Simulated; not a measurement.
All-electron atom: Db2+ in [Rn] 5f14 6d2 7s1 (the NIST ground configuration). Method: Dirac Kohn-Sham, PBE, spin-unpolarised, spherical densities, point nucleus; open shells fill j = l - 1/2 first; computed with a radial shooting solver on a logarithmic mesh with Libxc functionals.

Unscreened Slater integrals over Kohn-Sham orbitals (hartree). Large and small components are both included. Empty in this configuration: 6d5/2.

F0(6d3/2,6d3/2): 0.42963
F2(6d3/2,6d3/2): 0.22687
F0(6d3/2,7s1/2): 0.36074
G2(6d3/2,7s1/2): 0.13321
F0(6d3/2,5f7/2): 0.53790
F2(6d3/2,5f7/2): 0.16305
G3(6d3/2,5f7/2): 0.060601
G5(6d3/2,5f7/2): 0.046550
F0(6d3/2,5f5/2): 0.53977
F2(6d3/2,5f5/2): 0.15871
G1(6d3/2,5f5/2): 0.069689
G3(6d3/2,5f5/2): 0.056155
F0(6d3/2,6d5/2): 0.41644
F2(6d3/2,6d5/2): 0.21927
G2(6d3/2,6d5/2): 0.21848
G4(6d3/2,6d5/2): 0.14483
F0(7s1/2,7s1/2): 0.32499
F0(7s1/2,5f7/2): 0.41126
G3(7s1/2,5f7/2): 0.021154
F0(7s1/2,5f5/2): 0.41224
G3(7s1/2,5f5/2): 0.020152
F0(7s1/2,6d5/2): 0.35403
G2(7s1/2,6d5/2): 0.14414
F0(5f7/2,5f7/2): 0.99421
F2(5f7/2,5f7/2): 0.49713
F4(5f7/2,5f7/2): 0.32688
F6(5f7/2,5f7/2): 0.24102
F0(5f7/2,5f5/2): 1.0082
F2(5f7/2,5f5/2): 0.50426
F4(5f7/2,5f5/2): 0.33175
G2(5f7/2,5f5/2): 0.50313
G4(5f7/2,5f5/2): 0.33114
G6(5f7/2,5f5/2): 0.24427
F0(5f7/2,6d5/2): 0.50988
F2(5f7/2,6d5/2): 0.14486
F4(5f7/2,6d5/2): 0.071595
G1(5f7/2,6d5/2): 0.061731
G3(5f7/2,6d5/2): 0.050010
G5(5f7/2,6d5/2): 0.038725
F0(5f5/2,5f5/2): 1.0227
F2(5f5/2,5f5/2): 0.51218
F4(5f5/2,5f5/2): 0.33728
F0(5f5/2,6d5/2): 0.51147
F2(5f5/2,6d5/2): 0.14076
F4(5f5/2,6d5/2): 0.068445
G1(5f5/2,6d5/2): 0.055694
G3(5f5/2,6d5/2): 0.046179
G5(5f5/2,6d5/2): 0.036037
F0(6d5/2,6d5/2): 0.40460
F2(6d5/2,6d5/2): 0.21365
F4(6d5/2,6d5/2): 0.14151

The calculation behind this needed 0.59 s of wall time on one thread of Intel Xeon Platinum 8259CL. The host was shared with other jobs, which can slow a run.
